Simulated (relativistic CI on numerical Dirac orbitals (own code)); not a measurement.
Electric-dipole transitions in Cf38+

Method of calculation: Dirac-Coulomb-Breit CI, separate exchange-only KLI orbitals for each configuration, QED by a radiative potential, unscaled Slater integrals (own radial code, finite nucleus).

CI space (outside the closed core [Ar] 3d10 4s2): 4p⁶4d¹⁰4f¹⁴, 4p⁶4d¹⁰4f¹³5s, 4p⁶4d¹⁰4f¹²5s², 4p⁶4d¹⁰4f¹³5p, 4p⁶4d¹⁰4f¹²5s5p, 4p⁶4d¹⁰4f¹³5d, 4p⁶4d¹⁰4f¹²5p², 4p⁶4d¹⁰4f¹²5s5d, 4p⁶4d⁹4f¹⁴5s, 4p⁶4d⁹4f¹³5s², 4p⁶4d¹⁰4f¹²5p5d, 4p⁶4d¹⁰4f¹³5f, 4p⁶4d⁹4f¹³5s5p, 4p⁶4d⁹4f¹⁴5p, 4p⁶4d¹⁰4f¹³6s, 4p⁶4d¹⁰4f¹²5d², 4p⁶4d¹⁰4f¹³5g, 4p⁶4d⁹4f¹³5p², 4p⁶4d¹⁰4f¹³6p, 4p⁶4d⁹4f¹³5s5d, 4p⁶4d⁸4f¹⁴5s², 4p⁶4d⁹4f¹⁴5d, 4p⁵4d¹⁰4f¹³5s², 4p⁶4d¹⁰4f¹³6d, 4p⁶4d⁹4f¹³5p5d, 4p⁵4d¹⁰4f¹⁴5s, 4p⁶4d¹⁰4f¹³6f, 4p⁶4d⁸4f¹⁴5s5p, 4p⁵4d¹⁰4f¹³5s5p, 4p⁶4d¹⁰4f¹³7s, 4p⁶4d⁹4f¹⁴5f, 4p⁶4d⁹4f¹³5d², 4p⁶4d¹⁰4f¹³7p, 4p⁶4d⁸4f¹⁴5p², 4p⁶4d⁸4f¹⁴5s5d, 4p⁵4d¹⁰4f¹³5p². Levels of other configurations are missing.

| λ vac (nm) | Lower | Upper | A (s⁻¹) | E lower (eV) | E upper (eV) |
| --- | --- | --- | --- | --- | --- |
| 2.7322 | 4p⁶4d¹⁰4f¹³5s ³F°3 [5] | 4p⁶4d⁹4f¹⁴5s ³D2 [186] | 5.01e+12 | 251.510 | 705.306 |
| 2.7331 | 4p⁶4d¹⁰4f¹³5s ³F°2 [4] | 4p⁶4d⁹4f¹⁴5s ³D1 [182] | 5.39e+12 | 250.681 | 704.326 |
| 2.7339 | 4p⁶4d¹⁰4f¹³5p ³G3 [8] | 4p⁶4d⁹4f¹⁴5p ³F°2 [303] | 5.14e+12 | 332.655 | 786.155 |
| 3.0336 | 4p⁶4d¹⁰4f¹³5s ¹F°3 [3] | 4p⁶4d⁹4f¹⁴5s ¹D2 [101] | 3.82e+12 | 234.587 | 643.284 |
| 3.0375 | 4p⁶4d¹⁰4f¹³5p ³G4 [7] | 4p⁶4d⁹4f¹⁴5p ³F°3 [206] | 3.69e+12 | 316.159 | 724.343 |
| 3.0384 | 4p⁶4d¹⁰4f¹³5s ³F°4 [2] | 4p⁶4d⁹4f¹⁴5s ³D3 [99] | 3.70e+12 | 233.622 | 641.679 |
| 3.0385 | 4p⁶4d¹⁰4f¹³5p ³D3 [6] | 4p⁶4d⁹4f¹⁴5p ³P°2 [205] | 3.91e+12 | 315.451 | 723.498 |
| 3.2028 | 4p⁶4d¹⁰4f¹³5p ³G5 [10] | 4p⁶4d¹⁰4f¹³6s ³F°4 [356] | 2.34e+12 | 430.409 | 817.527 |
| 5.0417 | 4p⁶4d¹⁰4f¹²5s5p ⁵I°6 [51] | 4p⁶4d¹⁰4f¹²5s5d ⁵K7 [359] | 1.69e+12 | 572.080 | 817.996 |
| 5.0468 | 4p⁶4d¹⁰4f¹²5s5p ³I°7 [34] | 4p⁶4d¹⁰4f¹²5s5d ³K8 [329] | 1.75e+12 | 555.372 | 801.039 |
| 5.0637 | 4p⁶4d¹⁰4f¹³5p ³G3 [8] | 4p⁶4d¹⁰4f¹³5d ³G°3 [66] | 8.45e+11 | 332.655 | 577.502 |
| 5.0711 | 4p⁶4d¹⁰4f¹³5p ³D3 [6] | 4p⁶4d¹⁰4f¹³5d ³G°4 [43] | 6.21e+11 | 315.451 | 559.944 |
| 5.0858 | 4p⁶4d¹⁰4f¹³5p ³G4 [7] | 4p⁶4d¹⁰4f¹³5d ³G°4 [43] | 8.98e+11 | 316.159 | 559.944 |
| 5.0936 | 4p⁶4d¹⁰4f¹³5p ³D3 [6] | 4p⁶4d¹⁰4f¹³5d ³F°3 [42] | 1.15e+12 | 315.451 | 558.863 |
| 5.1353 | 4p⁶4d¹⁰4f¹³5p ³G3 [8] | 4p⁶4d¹⁰4f¹³5d ³H°4 [56] | 1.48e+12 | 332.655 | 574.091 |
| 5.1417 | 4p⁶4d¹⁰4f¹³5p ³G4 [7] | 4p⁶4d¹⁰4f¹³5d ³H°5 [38] | 1.43e+12 | 316.159 | 557.294 |
| 5.1782 | 4p⁶4d¹⁰4f¹³5p ³D3 [6] | 4p⁶4d¹⁰4f¹³5d ³P°2 [33] | 1.37e+12 | 315.451 | 554.884 |
| 6.0158 | 4p⁶4d¹⁰4f¹²5s² ¹I6 [26] | 4p⁶4d¹⁰4f¹²5s5p ¹I°6 [195] | 1.26e+12 | 503.452 | 709.548 |
| 6.0607 | 4p⁶4d¹⁰4f¹²5s² ³H6 [18] | 4p⁶4d¹⁰4f¹²5s5p ³H°6 [130] | 1.17e+12 | 477.092 | 681.663 |
| 6.0615 | 4p⁶4d¹⁰4f¹²5s² ³H5 [21] | 4p⁶4d¹⁰4f¹²5s5p ³H°5 [169] | 7.66e+11 | 493.474 | 698.018 |
| 6.0737 | 4p⁶4d¹⁰4f¹²5s² ³H4 [28] | 4p⁶4d¹⁰4f¹²5s5p ³H°4 [200] | 1.15e+12 | 511.609 | 715.742 |
| 6.0904 | 4p⁶4d¹⁰4f¹²5s² ³F4 [19] | 4p⁶4d¹⁰4f¹²5s5p ³G°5 [132] | 9.37e+11 | 478.770 | 682.343 |
| 6.0991 | 4p⁶4d¹⁰4f¹²5s² ¹G4 [23] | 4p⁶4d¹⁰4f¹²5s5p ³F°4 [172] | 8.80e+11 | 495.531 | 698.815 |
| 6.1092 | 4p⁶4d¹⁰4f¹²5s² ³F4 [19] | 4p⁶4d¹⁰4f¹²5s5p ³F°4 [131] | 1.00e+12 | 478.770 | 681.718 |
| 6.1128 | 4p⁶4d¹⁰4f¹²5s² ³H4 [28] | 4p⁶4d¹⁰4f¹²5s5p ³I°5 [199] | 1.14e+12 | 511.609 | 714.435 |
| 6.1156 | 4p⁶4d¹⁰4f¹²5s² ¹G4 [23] | 4p⁶4d¹⁰4f¹²5s5p ³I°5 [171] | 7.45e+11 | 495.531 | 698.266 |
| 6.1206 | 4p⁶4d¹⁰4f¹²5s² ³F4 [19] | 4p⁶4d¹⁰4f¹²5s5p ³D°3 [129] | 9.85e+11 | 478.770 | 681.338 |
| 6.1273 | 4p⁶4d¹⁰4f¹²5s² ³H5 [21] | 4p⁶4d¹⁰4f¹²5s5p ³I°6 [162] | 1.13e+12 | 493.474 | 695.821 |
| 6.1328 | 4p⁶4d¹⁰4f¹²5s² ¹I6 [26] | 4p⁶4d¹⁰4f¹²5s5p ¹K°7 [188] | 1.09e+12 | 503.452 | 705.619 |
| 6.1382 | 4p⁶4d¹⁰4f¹²5s² ³H6 [18] | 4p⁶4d¹⁰4f¹²5s5p ³I°7 [128] | 1.09e+12 | 477.092 | 679.080 |
| 6.1480 | 4p⁶4d¹⁰4f¹²5s² ¹I6 [26] | 4p⁶4d¹⁰4f¹²5s5p ¹H°5 [185] | 9.23e+11 | 503.452 | 705.118 |
| 6.1510 | 4p⁶4d¹⁰4f¹²5s² ³H6 [18] | 4p⁶4d¹⁰4f¹²5s5p ³G°5 [127] | 8.35e+11 | 477.092 | 678.659 |
| 6.1534 | 4p⁶4d¹⁰4f¹²5s² ³H5 [21] | 4p⁶4d¹⁰4f¹²5s5p ³G°4 [161] | 8.90e+11 | 493.474 | 694.964 |
| 6.1857 | 4p⁶4d¹⁰4f¹³5s ³F°4 [2] | 4p⁶4d¹⁰4f¹³5p ³F4 [13] | 4.91e+11 | 233.622 | 434.059 |
| 6.2156 | 4p⁶4d¹⁰4f¹³5s ¹F°3 [3] | 4p⁶4d¹⁰4f¹³5p ³F4 [13] | 3.27e+11 | 234.587 | 434.059 |
| 6.2194 | 4p⁶4d¹⁰4f¹³5s ³F°3 [5] | 4p⁶4d¹⁰4f¹³5p ³F3 [17] | 4.63e+11 | 251.510 | 450.862 |
| 6.2356 | 4p⁶4d¹⁰4f¹³5s ³F°2 [4] | 4p⁶4d¹⁰4f¹³5p ³F2 [16] | 6.29e+11 | 250.681 | 449.513 |
| 6.2691 | 4p⁶4d¹⁰4f¹³5s ¹F°3 [3] | 4p⁶4d¹⁰4f¹³5p ¹F3 [12] | 6.10e+11 | 234.587 | 432.357 |
| 6.3004 | 4p⁶4d¹⁰4f¹³5s ³F°4 [2] | 4p⁶4d¹⁰4f¹³5p ³G5 [10] | 7.84e+11 | 233.622 | 430.409 |
| 6.3010 | 4p⁶4d¹⁰4f¹³5s ³F°3 [5] | 4p⁶4d¹⁰4f¹³5p ³G4 [15] | 7.82e+11 | 251.510 | 448.278 |
| 6.3211 | 4p⁶4d¹⁰4f¹³5s ¹F°3 [3] | 4p⁶4d¹⁰4f¹³5p ¹D2 [11] | 7.39e+11 | 234.587 | 430.732 |
| 7.0928 | 4p⁶4d¹⁰4f¹³5d ³H°5 [38] | 4p⁶4d¹⁰4f¹³5f ³I6 [209] | 7.99e+11 | 557.294 | 732.096 |
| 8.4011 | 4p⁶4d¹⁰4f¹³5p ³G4 [15] | 4p⁶4d¹⁰4f¹³5d ³H°5 [90] | 4.81e+11 | 448.278 | 595.859 |
| 8.4026 | 4p⁶4d¹⁰4f¹³5p ³G5 [10] | 4p⁶4d¹⁰4f¹³5d ³H°6 [68] | 4.59e+11 | 430.409 | 577.963 |
| 8.4068 | 4p⁶4d¹⁰4f¹³5p ³F4 [13] | 4p⁶4d¹⁰4f¹³5d ³G°5 [75] | 3.22e+11 | 434.059 | 581.540 |

Terms are leading LS components. Brackets give the number of a level in order of energy, since labels repeat. The list gives strong lines, with weight on those to low levels, without lines whose two gauges differ by over a factor of 2.5, among the lowest 400 of 5164 levels, so that lines to higher ones, which can be the strongest, are missing. Levels whose partners in the same complex of configurations lie outside the list can be far off, and so can their lines. Rates are taken at the computed energies, electric ones in the length gauge.

At this charge energies of transitions that change n are usually good to better than 1 %, and those within a shell (Δn = 0) to a few per cent.

LS names give the leading component of a level, which can be under half, so a name can repeat, a term be missing and a line seem to break the LS rules.

The run behind this took 6.8 s of wall time on one thread (processor not recorded).
